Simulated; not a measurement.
The nitrogen ion N+, configuration [He] 2s2 2p2.

Calculated with a radial shooting solver on a logarithmic mesh with Libxc functionals: scalar-relativistic Kohn-Sham, BP86, spin-polarised, spherical densities, point nucleus; open shells are filled with parallel spins first.

Energy parts (Ry):
| part | energy |
|---|---|
| total | -108.15856 |
| kinetic | 108.01161 |
| electron-nucleus | -248.22482 |
| Hartree | 44.71355 |
| exchange-correlation | -12.65890 |

Orbitals (lengths in bohr, moments of r in powers of bohr; r(max) is where P^2 peaks):
orbital  occ.  eigenvalue (Ry)  r(max)     <r>  <1/r>    <r^2>
1s up       1        -29.55735  0.1483  0.2299  6.639  0.07151
1s down     1        -29.46474  0.1481  0.2291  6.655  0.07096
2s up       1         -2.48872  0.9823   1.232  1.176    1.813
2s down     1         -2.22323  0.9977   1.267  1.141    1.926
2p up       2         -1.62215  0.9068   1.249  1.060    1.965
2p down     0         -1.35812  0.9377   1.322  1.015    2.225

The highest occupied level is 2p up at -22.070 eV. For comparison, the ionisation energy in NIST's Atomic Spectra Database is 29.601 eV (semi-empirical). In exact Kohn-Sham theory the highest level is minus the ionisation energy, but local and semilocal functionals leave it too shallow, through self-interaction and a potential that decays too fast; potentials with the right tail come closer. Summed over all electrons, <r^2> = 7.812 bohr^2, which gives a Langevin (diamagnetic) susceptibility term of -6.19 x 10^-6 cm^3/mol.

Run on one thread of a shared host, so times are rough (Arm Neoverse V2): 0.07 s of CPU time, 0.07 s wall, 13 iterations on 2476 mesh points.
